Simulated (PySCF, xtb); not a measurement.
In(F)(OH)2(SH2) (FH₄InO₂S), SMILES S.[OH][In]([OH])[F] (of its parts, which are bonded in the computed structure), neutral, multiplicity 1. The values are those of a single conformer.

Harmonic wavenumbers (cm⁻¹) from GFN2-xTB (xtb) at its own minimum, in rising order: 52, 76, 102, 115, 129, 145, 190, 276, 310, 338, 406, 436, 464, 485, 718, 754, 1101, 2410, 2421, 3666, 3668.

What does B3LYP-D3(BJ)/def2-SVP in PySCF give at its own minimum? (Estimate from the structure and the level; the computed values follow.)

54, 80, 97, 106, 143, 165, 185, 215, 238, 431, 535, 556, 595, 611, 803, 842, 1203, 2511, 2674, 3815, 3827. Paired by order, the mean absolute difference is 82 cm⁻¹ and the zero-point energies are 26.1 and 28.1 kcal/mol.
